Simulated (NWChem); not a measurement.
```
                SMILES   formula  geometry optimised at
-  -------------------  --------  ---------------------
A   [SiH3][Bi]([F])[F]  SiBiH3F2          PBE0/def2-SVP
B   [F][Al]([F])[SiH3]  AlSiH3F2          PBE0/def2-SVP
C          FB(F)[SiH3]   BSiH3F2          PBE0/def2-SVP
D  [NH2][Al]([Cl])[Cl]  AlNH2Cl2          PBE0/def2-SVP
```

**Question.** Rank by lowest singlet excitation energy, lowest first, as NWChem gives it at PBE0/def2-SVPD, TDA; def2 core potentials past Kr. Flexible species stand in one conformer each, which need not be the lowest.

**Answer.** A (4.27 eV), D (5.82 eV), B (6.32 eV), C (6.69 eV)
